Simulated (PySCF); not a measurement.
Job file and geometry (Å, from GFN2-xTB) of an NMR shielding run on SMILES [H][As@OH14+]([H])(CC)[AlH2-][O]CC, C$_{4}$H$_{14}$AlAsO, GIAO PBE0/pcSseg-1 NMR shielding, non-relativistic, gas phase (PySCF); density fitting, a coarse starting grid and PySCF grid level 2 are the driver's defaults:

```
$ OMP_NUM_THREADS=1 python probes_run.py task.json out

{"job": {"kind": "nmr", "xc": "PBE0", "basis": "pcSseg-1"}, "charge": 0, "multiplicity": 1}
C     -3.824378     0.928801    -0.093985
C     -3.350352    -0.458046     0.323188
O     -2.037025    -0.684475    -0.092284
Al    -0.513835    -0.840803    -0.692392
As     1.118599     0.532950     0.821714
C      2.607773     0.167484    -0.405500
C      3.927859    -0.165890     0.278507
H     -3.196098     1.686756     0.369432
H     -3.748895     1.030021    -1.173915
H     -4.856644     1.081016     0.210440
H     -3.400831    -0.556181     1.414920
H     -3.999481    -1.222340    -0.122706
H      0.275286    -2.115801    -0.261833
H     -0.111939    -0.102815    -1.999510
H      1.820402     1.605177     1.629574
H      1.493073    -0.492516     1.843923
H      2.727950     1.038907    -1.058115
H      2.282180    -0.664191    -1.041960
H      3.816507    -1.050599     0.906244
H      4.253263     0.662753     0.909666
H      4.707664    -0.363264    -0.456475
```

**Question.** What does the program print?

**Answer.** 
```
coarse grid: 74192 points
cycle   1  E = -2713.2989300403  dE = -4.178e-01  |g| = 1.073e+00  |ddm| = 3.935e+00
cycle   2  E = -2712.9735679067  dE =  3.254e-01  |g| = 1.589e+00  |ddm| = 2.348e+00
cycle   3  E = -2713.4328837275  dE = -4.593e-01  |g| = 3.133e-01  |ddm| = 1.923e+00
cycle   4  E = -2713.4491826171  dE = -1.630e-02  |g| = 8.070e-02  |ddm| = 2.792e-01
cycle   5  E = -2713.4501469535  dE = -9.643e-04  |g| = 2.338e-02  |ddm| = 7.952e-02
cycle   6  E = -2713.4502786478  dE = -1.317e-04  |g| = 6.904e-03  |ddm| = 2.707e-02
cycle   7  E = -2713.4502904106  dE = -1.176e-05  |g| = 1.425e-03  |ddm| = 6.201e-03
cycle   8  E = -2713.4502909190  dE = -5.084e-07  |g| = 2.897e-04  |ddm| = 1.680e-03
final grid: 156216 points
cycle   9  E = -2713.4503727107  dE = -1.305e-07  |g| = 3.043e-04  |ddm| = 2.433e-03
cycle  10  E = -2713.4503727052  dE =  5.469e-09  |g| = 3.543e-04  |ddm| = 7.336e-04
cycle  11  E = -2713.4503727383  dE = -3.301e-08  |g| = 4.426e-05  |ddm| = 3.699e-04
cycle  12  E = -2713.4503727386  dE = -3.452e-10  |g| = 1.530e-05  |ddm| = 4.943e-05
converged SCF energy = -2713.4503727386

GIAO shielding tensors (ppm)
atom      isotropic    diamagn.    paramagn.     s11        s22        s33       span
  0 C      163.962     248.036     -84.074    144.463    162.541    184.884     40.422
  1 C      122.093     236.851    -114.758     93.433    106.577    166.269     72.836
  2 O      275.926     404.464    -128.538    234.865    276.051    316.862     81.997
  3 Al     452.360     798.045    -345.685    408.435    461.391    487.253     78.818
  4 As    1640.088    2882.270   -1242.183   1424.379   1590.408   1905.476    481.097
  5 C      171.321     250.669     -79.348    161.767    169.917    182.280     20.514
  6 C      164.786     244.199     -79.413    148.024    158.485    187.849     39.824
  7 H       30.332      31.788      -1.456     26.713     29.848     34.433      7.720
  8 H       30.233      29.780       0.453     27.152     28.838     34.709      7.557
  9 H       30.754      25.985       4.770     26.912     27.562     37.789     10.877
 10 H       27.310      28.983      -1.674     22.135     27.239     32.554     10.419
 11 H       27.302      26.891       0.411     21.848     26.937     33.121     11.273
 12 H       27.337      32.238      -4.901     23.034     27.591     31.388      8.354
 13 H       27.398      32.501      -5.103     23.189     27.432     31.573      8.384
 14 H       27.641      32.092      -4.451     21.160     23.139     38.625     17.466
 15 H       28.548      33.908      -5.361     22.746     23.337     39.559     16.813
 16 H       30.235      32.371      -2.136     24.517     28.695     37.491     12.974
 17 H       29.701      33.210      -3.509     23.089     29.872     36.143     13.054
 18 H       30.442      28.734       1.708     25.828     29.131     36.366     10.539
 19 H       30.324      27.874       2.450     25.495     29.016     36.462     10.967
 20 H       29.960      25.755       4.205     24.554     26.682     38.645     14.091
```

Relativistic effects, spin–orbit coupling among them, are left out; they matter for As and for the light atoms bonded to it.

Size and cost of the density-fitted run: 220 basis functions, 51 s wall time on 1 thread of an Arm Neoverse V1, shared host; peak memory 1.1 GiB.
